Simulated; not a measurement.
Neutral arsenic, configuration [Ar] 3d9 4s2 4p3 4d1 (not the ground configuration).

All-electron calculation, Dirac Kohn-Sham, BLYP, spin-unpolarised, spherical densities, point nucleus; open shells are shared between the two j in proportion to 2j + 1. Program: a radial shooting solver on a logarithmic mesh with Libxc functionals.

Energy parts (Ry):
total: -4519.09643
kinetic: 4621.59433
electron-nucleus: -10871.51791
Hartree: 1897.49518
exchange-correlation: -166.66803

Orbitals (lengths in bohr, moments of r in powers of bohr; r(max) is where P^2 peaks):
| orbital | occ. | eigenvalue (Ry) | r(max) | <r^4> | <r> | <r^2> |
|---|---|---|---|---|---|---|
| 1s1/2 | 2 | -862.7057 | 0.02973 | 0.00001999 | 0.04549 | 0.002786 |
| 2s1/2 | 2 | -110.7323 | 0.1702 | 0.004067 | 0.2025 | 0.04843 |
| 2p1/2 | 2 | -99.10126 | 0.1342 | 0.002835 | 0.1746 | 0.03745 |
| 2p3/2 | 4 | -96.41279 | 0.1372 | 0.003039 | 0.1783 | 0.03893 |
| 3s1/2 | 2 | -15.23371 | 0.5199 | 0.2630 | 0.5937 | 0.4059 |
| 3p1/2 | 2 | -11.31942 | 0.5127 | 0.3110 | 0.6032 | 0.4269 |
| 3p3/2 | 4 | -10.94077 | 0.5211 | 0.3323 | 0.6134 | 0.4413 |
| 3d3/2 | 3.6 | -4.23527 | 0.4683 | 0.6145 | 0.6489 | 0.5255 |
| 3d5/2 | 5.4 | -4.17829 | 0.4709 | 0.6303 | 0.6530 | 0.5321 |
| 4s1/2 | 2 | -1.59707 | 1.528 | 21.39 | 1.787 | 3.654 |
| 4p1/2 | 1 | -0.81586 | 1.767 | 51.47 | 2.163 | 5.450 |
| 4p3/2 | 2 | -0.78631 | 1.798 | 55.35 | 2.202 | 5.649 |
| 4d3/2 | 0.4 | -0.03786 | 5.284 | 13880 | 7.861 | 78.97 |
| 4d5/2 | 0.6 | -0.03755 | 5.354 | 14180 | 7.911 | 79.91 |

The highest occupied level is 4d5/2 at -0.511 eV. The density falls to 0.001 e/bohr^3 at r = 4.28 bohr. Summed over all electrons, <r^2> = 112.1 bohr^2, which gives a Langevin (diamagnetic) susceptibility term of -88.8 x 10^-6 cm^3/mol.

The run behind this took 0.18 s on one thread (processor not recorded).
